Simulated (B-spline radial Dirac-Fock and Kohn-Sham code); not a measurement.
# Binding energies of Fm⁸⁵⁺ at several levels of theory

System: Fm⁸⁵⁺ in the configuration 1s2 2s2 2p6 3s2 3p3.

The density-functional columns are spherical, spin-unpolarised Dirac-Kohn-Sham results without Breit or QED terms: −ε is minus the orbital energy of the initial state and ΔSCF the difference of two total energies. The reference in the last column comes from ΔSCF Dirac-Fock with Breit, self-energy and vacuum polarisation, finite nucleus, configuration average. All numbers are from an atomic code on a B-spline grid, in eV; a selection of levels is shown. The Kohn-Sham columns are given as differences from the reference. For the 1s level of heavy atoms much of the gap between ΔSCF and the reference is the Breit and QED part, -981.4 eV here; for other levels the error of the functional can be larger.

| level | LDA −ε − DF | LDA ΔSCF − DF | Dirac-Fock |
| --- | --- | --- | --- |
| K | +31.4 | +994.4 | 150561.1 |
| L1 | -213.1 | +23.4 | 35822.5 |
| L3 | -168.3 | +63.3 | 29070.6 |
| M1 | -66.6 | +28.6 | 14304.9 |
| M2,3 | -62.7 | +31.2 | 12937.7 |

Values without a named source are computed, but for edge energies of neutral atoms, which are taken from tables.
